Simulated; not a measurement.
`C[O][Ti]([NH2])([O]C)[O]C` + CH₃OH → `C[O][Ti]([O]C)([O]C)[O]C` + NH₃  (ligand exchange at a Ti–N bond)

Calculated with an electronic-structure code (gas phase, PBE0-D4/def2-TZVP geometries, no zero-point term in ΔE). CBS: MP2 limit from def2 TZ/QZ plus the TZ coupled-cluster correction, frozen cores. This one scheme is used for every species. Functionals use def2-TZVPP. B3LYP here is the variant with VWN-RPA as its local correlation; programs differ in this. HSE06 is defined as in plane-wave codes. For Ti outer-core shells are correlated without core-valence functions, which leaves a few kJ/mol of doubt a bond. Scalar relativity is left out up to krypton. Each species was taken in one conformer, which may not be the lowest.

```csv
level,ΔE (kcal/mol),difference from CCSD(T)/CBS
LDA (SPW92),-16.3,-0.4
B97M-V,-17.7,-1.8
B3LYP-D4,-17.0,-1.1
CAM-B3LYP-D4,-17.0,-1.1
BLYP,-16.9,-1.0
HSE06,-15.8,0.1
CAM-B3LYP,-16.7,-0.8
CCSD/def2-SVP,-20.0,-4.1
CCSD/def2-TZVPP,-16.3,-0.4
SCS-MP2/def2-QZVPP,-16.4,-0.5
CCSD(T)/CBS,-15.9,0
```

Largest T1 diagnostic among the species: 0.022, so the coupled-cluster value is less sure than usual.

Leaving LDA and LC-ωPBE aside and taking each functional with its dispersion term where it has one, the values, not all of them listed here, spread over 1.7 kcal/mol, from B97M-V to ωB97M-V. At CCSD(T), def2-SVP lies −4.5 kcal/mol from the extrapolated value and def2-TZVPP −0.6 kcal/mol.

CCSD(T)/CBS has its own doubt, a few kJ/mol and more with outer-core shells, so smaller differences from it don't rank the levels.

Wall-clock times of runs on species here (4 to 21 atoms): PBE0-D4/def2-TZVPP single point (4 runs), 0.46 to 6 s each on 2 to 4 threads, plus one NVIDIA H100 GPU for 2 of the runs; CCSD(T)/def2-QZVPP single point (2 runs), 10 to 87 s each on 2 threads. The processor was AMD EPYC 7R13 (where recorded). Some hosts and some GPUs were shared, so the times are rough. The program was a development build.
